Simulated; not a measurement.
The gradient vanishes at this geometry of [TiCl3]+.

```xyz
4

Ti    -0.0355     0.3020     0.5666
Cl     1.7379    -0.0751    -0.8453
Cl    -0.9841    -1.1587     1.8138
Cl    -0.7183     0.9318    -1.5352
```
Charge +1, spin multiplicity 3.

Q: A frequency calculation with B3LYP (VWN5)/def2-TZVP, unrestricted follows. What does it show?

A: Minimum. Harmonic wavenumbers (cm⁻¹): 62, 74, 162, 292, 381, 534. At this level the state lies 2.06 eV above the end found at multiplicity 1. At this point <S²> = 2.01.
